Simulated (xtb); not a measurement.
A geometry relaxed with GFN2-xTB in xtb, charge 0, multiplicity 1:

```xyz
6

N     -1.1479    -0.1494    -0.0044
C     -0.0897     0.5102     0.0295
O      1.1830     0.0881     0.0008
H     -1.0372    -1.1613    -0.0626
H     -0.1420     1.5908     0.0911
H      1.2339    -0.8784    -0.0545
```

Write the SMILES and the bond lengths and angles.

`[H]/N=C\O`
Bond lengths (Å): N1–C2 1.247, N1–H4 1.020, C2–O3 1.341, C2–H5 1.084, O3–H6 0.969. Bond angles (°): C2–N1–H4 115.7, N1–C2–O3 129.6, N1–C2–H5 119.2, O3–C2–H5 111.2, C2–O3–H6 111.4.
